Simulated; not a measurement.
A structure relaxed at PBE-D4/def2-SVP, charge 0, singlet:

| atom | x (Å) | y (Å) | z (Å) |
| --- | --- | --- | --- |
| C1 | 0.452 | 1.144 | 1.599 |
| C2 | 0.870 | 2.585 | 1.651 |
| C3 | -0.883 | 0.639 | 1.815 |
| C4 | -0.838 | -0.797 | 1.762 |
| C5 | 0.526 | -1.191 | 1.524 |
| C6 | 1.323 | 0.002 | 1.434 |
| C7 | -0.376 | -1.154 | -1.611 |
| C8 | -0.359 | -2.650 | -1.735 |
| C9 | -1.546 | -0.332 | -1.407 |
| C10 | -1.141 | 1.047 | -1.431 |
| C11 | 0.280 | 1.090 | -1.660 |
| C12 | 0.750 | -0.264 | -1.782 |
| Fe13 | -0.143 | 0.018 | 0.024 |
| O14 | 0.965 | 3.076 | 2.982 |
| O15 | -0.829 | -3.095 | -3.002 |
| H16 | 1.826 | 2.711 | 1.084 |
| H17 | 0.113 | 3.219 | 1.145 |
| H18 | 1.543 | 2.458 | 3.468 |
| H19 | -1.778 | 1.255 | 1.970 |
| H20 | -1.696 | -1.473 | 1.862 |
| H21 | 0.889 | -2.221 | 1.413 |
| H22 | 2.402 | 0.045 | 1.235 |
| H23 | 0.670 | -3.025 | -1.509 |
| H24 | -1.037 | -3.102 | -0.982 |
| H25 | -0.313 | -2.616 | -3.677 |
| H26 | -2.564 | -0.707 | -1.242 |
| H27 | -1.795 | 1.914 | -1.277 |
| H28 | 0.897 | 1.996 | -1.713 |
| H29 | 1.792 | -0.574 | -1.939 |

(1) Give its formula, name or SMILES and point group.

(2) Summarise the bond lengths by kind (pairs closer than 1.2 times the sum of covalent radii, bridged metal pairs left out).

Answers

(1) Fe(C5H4CH2OH)2 (C₁₂H₁₄FeO₂). Point group C2 (tolerance 0.1 Å).

(2) 12 × C–C 1.44 to 1.50 Å; 10 × C–Fe 2.03 to 2.04 Å; 2 × C–O 1.42 Å; 12 × C–H 1.10 to 1.12 Å; 2 × H–O 0.98 Å. The metal has 10 neighbours: C 2.03 Å, C 2.03 Å, C 2.04 Å, C 2.04 Å, C 2.03 Å, C 2.03 Å, C 2.03 Å, C 2.04 Å, C 2.04 Å, C 2.03 Å.

The restricted singlet is unstable towards broken spin symmetry in Hartree–Fock (as tested in another run); at PBE-D4/def2-SVP this wasn't settled.

Run time: the PBE-D4/def2-SVP relaxation behind this (29 atoms in its input) needed 11 s (wall time) on one NVIDIA H100 GPU, with 2 threads of AMD EPYC 7R13. The command was `dft run in.yaml --threads 2 --pin off --events-out ev --progress --plain --max-ram 32768MiB --backend cuda --devices 0, --max-vram 18GiB`. The host and GPU were shared, and the program was a development build.
